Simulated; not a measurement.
A made-up structure of CH₃AlOS, singlet:

```
7
angstrom
O -1.7509 1.2526 -0.6131
Al 1.1338 -0.2536 0.5752
C -0.5210 0.1710 -0.2483
S 0.3453 -1.7511 -0.3636
H -2.5317 1.0523 -1.1260
H 1.2657 -0.5641 2.0573
H 2.4794 0.1072 -0.0328
```

It is relaxed with PBE-D4/def2-SVP and then PBE0-D4/def2-TZVP. Atoms count as bonded within 1.22 times the sum of their covalent radii (H–H: 0.88 Å). The end point is not checked to be a true minimum.

Does its bonding change? (Judge from chemistry; the calculation decides.)

By the calculation: No: no bond forms or breaks.

Where it ends: The first stage lowers the energy by 5.69 eV in 9 steps. It ends as CH₃AlOS ([OH][C]1[AlH2][S]1):
O1  (-1.470, 1.031, -0.521)
Al2  (1.220, -0.149, 0.659)
C3  (-0.497, 0.221, -0.217)
S4  (-0.393, -1.377, -0.670)
H5  (-2.144, 0.577, -1.057)
H6  (1.175, -0.520, 2.196)
H7  (2.529, 0.232, -0.141)
(Å)

Labels in which every atom is bracketed show which atoms are joined, not bond orders.

For scale, one of the runs: PBE0-D4/def2-TZVP relaxation, 154 basis functions, launched by `dft run in.yaml --threads 2 --pin off --events-out ev --progress --plain --max-ram 4352MiB`. The run took about 12 s on 2 CPU threads of an Intel Xeon 6975P-C (shared host).
